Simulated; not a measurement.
Reactions of CH$_{6}$AlNSi (`N=[C]([AlH2])[SiH3]`).

Program: an electronic-structure code. Geometries: PBE0-D4/def2-TZVP. ΔE: electronic, gas phase. CCSD(T)/CBS is the MP2 limit (def2-TZVPP, def2-QZVPP) plus CCSD(T) − MP2 in def2-TZVPP, frozen cores. This one scheme is used for every species. Double bonds are as drawn, so ΔE can hold a change between cis and trans. For As outer-core shells are correlated without core-valence functions, which leaves a few kJ/mol of doubt a bond. Scalar relativity is left out up to krypton. Each species was taken in one conformer, which may not be the lowest.

Order these by ΔE at CCSD(T)/CBS, lowest first. (Estimate.)
A. `N=[C]([AlH2])[SiH3]` → `[AlH2]/[N]=C\[SiH3]`
B. `N=[C]([AlH2])[SiH3]` + H₂O → `N=[C](O)[AlH2]` + SiH₄
C. `N=[C]([AlH2])[SiH3]` + H₂S → `N=C([SiH3])S` + `[AlH3]`
D. `N=[C]([AlH2])[SiH3]` → `C[N]1[AlH][SiH2]1`
E. `N=[C]([AlH2])[SiH3]` + `N=C(N)O` → `N/C(O)=N\[SiH3]` + `N=[CH][AlH2]`
F. `N=[C]([AlH2])[SiH3]` + `O[AsH2]` → `O[AsH][SiH3]` + `N=[CH][AlH2]`
G. `N=[C]([AlH2])[SiH3]` → `N=[CH][AlH2]` + `[SiH2]`
H. `N=[C]([AlH2])[SiH3]` + `NCF` → `FC[NH][AlH2]` + `N=C[SiH3]`

D (-126.6 kJ/mol), H (-101.4 kJ/mol), A (-89.8 kJ/mol), E (-75.1 kJ/mol), F (-32.9 kJ/mol), B (-13.4 kJ/mol), C (+8.9 kJ/mol), G (+226.0 kJ/mol).

Largest T1 diagnostic: 0.015, for `[AlH2]/[N]=C\[SiH3]`.

Wall-clock times of runs on species here (3 to 11 atoms): PBE0-D4/def2-TZVPP single point (18 runs), 0.2 to 4.2 s each on 2 to 4 threads; PBE0-D4/def2-TZVP vibrational analysis (17 runs), 0.8 s to 2.9 min each on 2 threads. They ran on various AMD EPYC and Arm Neoverse processors (where recorded). Some hosts were shared, so the times are rough. The program was a development build.
